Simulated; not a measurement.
Computed order of ionisation of iodine. At each step one electron was removed from each of the four highest sub-shells of the ion before, moves of one valence electron (up to charge 6) and the configuration listed by NIST were tried, and the lowest configuration was kept. All-electron calculation, Dirac Kohn-Sham, PBE, spin-unpolarised, spherical densities, finite nucleus; Fermi nuclear charge, rms radius of each element as measured or else 0.836 A^(1/3) + 0.57 fm. Program: a radial shooting solver on a logarithmic mesh with Libxc functionals. Sub-shells are occupied by j as written (lower j first in brackets).

species        lowest configuration found  NIST configuration  margin to the next tried (eV)  IE (eV)  NIST IE (eV)       kind
I        [Kr] 4d10 5s2 5p(1/2: 2, 3/2: 3)                same                              -   10.731        10.451       exp.
I+       [Kr] 4d10 5s2 5p(1/2: 2, 3/2: 2)                same                          1.140   19.347        19.131       exp.
I2+      [Kr] 4d10 5s2 5p(1/2: 2, 3/2: 1)                same                          1.288   28.724         29.57       exp.
I3+      [Kr] 4d10 5s2 5p(1/2: 2, 3/2: 0)                same                          1.444   40.318         40.36       exp.
I4+      [Kr] 4d10 5s2 5p(1/2: 1, 3/2: 0)                same                         11.722   51.156         51.52       exp.
I5+                         [Kr] 4d10 5s2                same                         12.284   75.304          74.4  semi-emp.
I6+                         [Kr] 4d10 5s1                same                         12.887   88.226          87.6  semi-emp.
I7+                             [Kr] 4d10                same                         46.120   150.63         150.8       exp.
I8+               [Kr] 4d(3/2: 4, 5/2: 5)                same                          1.883   174.39           171     theory
I9+               [Kr] 4d(3/2: 4, 5/2: 4)                same                          1.973   198.99           197     theory
I10+              [Kr] 4d(3/2: 4, 5/2: 3)                same                          2.064   224.37           221     theory
I11+              [Kr] 4d(3/2: 4, 5/2: 2)                same                          2.157   250.51           247     theory
I12+              [Kr] 4d(3/2: 4, 5/2: 1)                same                          2.252   277.38           279     theory
I13+              [Kr] 4d(3/2: 4, 5/2: 0)                same                          2.349   307.41           307     theory

Reference values: NIST Atomic Spectra Database (exp. = measured, semi-emp. = semi-empirical, theory = theoretical value adopted there). Spin polarisation and multiplet splitting are left out, so open shells lie too high by an amount that depends on their filling.

Beside tabulated values, note that spin-unpolarised runs miss the spin-polarisation part of the exchange energy of open shells.

Run times: 15 timed runs behind this took 0.13 to 4.2 s of wall time each (median 0.15 s), on one thread (processor not recorded).
